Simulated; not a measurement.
Th V, 86 electrons, occupied as [Xe] 4f14 5d10 6s1 6p6 7p1 (not the ground configuration). Calculated with a radial shooting solver on a logarithmic mesh with Libxc functionals: Dirac Kohn-Sham, PW91, spin-unpolarised, spherical densities, finite nucleus; open shells fill j = l - 1/2 first; Fermi nuclear charge, rms radius 5.7848 fm.

Radial electron density D(r) = 4 pi r^2 rho(r):

r (bohr),D(r) (e/bohr)
0.0005596,9.087
0.0006567,11.42
0.0007645,14.13
0.0008971,17.61
0.001044,21.61
0.001226,26.66
0.001427,32.38
0.001674,39.45
0.001949,47.25
0.002287,56.62
0.002663,66.57
0.003125,77.99
0.003638,89.46
0.004269,101.7
0.00501,113.5
0.005832,123.4
0.006844,131.6
0.007968,136.5
0.00935,138.0
0.01089,136.0
0.01277,131.2
0.01487,125.8
0.01745,121.7
0.02032,122.1
0.02384,128.9
0.02776,141.2
0.03257,156.9
0.03822,169.6
0.0445,173.2
0.05222,165.9
0.06079,152.3
0.07134,140.8
0.08305,141.1
0.09746,153.5
0.1135,165.7
0.1331,163.3
0.155,142.3
0.1819,114.2
0.2135,101.1
0.2485,107.8
0.2916,118.5
0.3395,113.0
0.3984,88.36
0.4638,61.48
0.5443,44.00
0.6336,37.97
0.7435,34.11
0.8656,27.64
1.016,19.33
1.183,13.28
1.388,9.662
1.629,7.331
1.896,5.144
2.225,2.979
2.59,1.572
3.039,0.8442
3.538,0.5308
4.152,0.3045
4.834,0.1400
5.673,0.04428
6.604,0.009538
7.75,0.001073

D(r) has 4 maxima, at r = 0.00920, 0.0434, 0.121, 0.301 bohr, and minima at 0.0186, 0.0767, 0.215 bohr, inside which lie 2.06, 10.92, 30.06 electrons.

The run behind this took 0.15 s of wall time on one thread (processor not recorded).
